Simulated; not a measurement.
PBE exchange is replaced step by step with exact exchange (0 % is PBE, 25 % PBE0; no dispersion term), basis def2-TZVPD. System: [Cu(CN)2]- (CuC2N2⁻). The state is a singlet with charge -1. Geometry: r2SCAN-D4/def2-SVPD.

Geometry of the singlet:

Cartesian coordinates in Å:
```
Cu -0.001 -0.002 -0.003
C 0.575 -1.477 0.977
N 0.942 -2.403 1.597
C -0.576 1.475 -0.979
N -0.940 2.407 -1.591
```

| exact exchange (%) | HOMO (eV) | LUMO (eV) | gap (eV) |
| --- | --- | --- | --- |
| 0 | -1.78 | 2.57 | 4.34 |
| 5 | -2.04 | 2.72 | 4.77 |
| 10 | -2.32 | 2.88 | 5.20 |
| 15 | -2.60 | 3.03 | 5.62 |
| 35 | -3.75 | 3.60 | 7.34 |
| 50 | -4.66 | 3.98 | 8.64 |

Problem. Fit a straight line to the column «gap (eV)» against the share of exact exchange and predict its value at 25 %.

Solution. With x = exact exchange (%) and y = gap (eV): mean x = 19.17, mean y = 5.985; Σ(x − x̄)(y − ȳ) = 160.8, Σ(x − x̄)² = 1871; slope b = 0.08594, intercept a = ȳ − b·x̄ = 4.338. The residuals of the fitted rows reach 0.01. At x = 25 the line gives 4.338 + (0.08594 × 25) = 6.49; the run gave 6.48, 0.01 less than the line.

Timing: 7 timed runs behind this (inputs of 5 atoms) took 1.5 to 2.3 s of wall time each (median 2 s), on 4 threads of Arm Neoverse V2. Launch command: `dft run in.yaml --threads 4 --pin off --events-out ev --progress --plain --max-ram 3916MiB`. The hosts were shared with other jobs. The program was a development build.
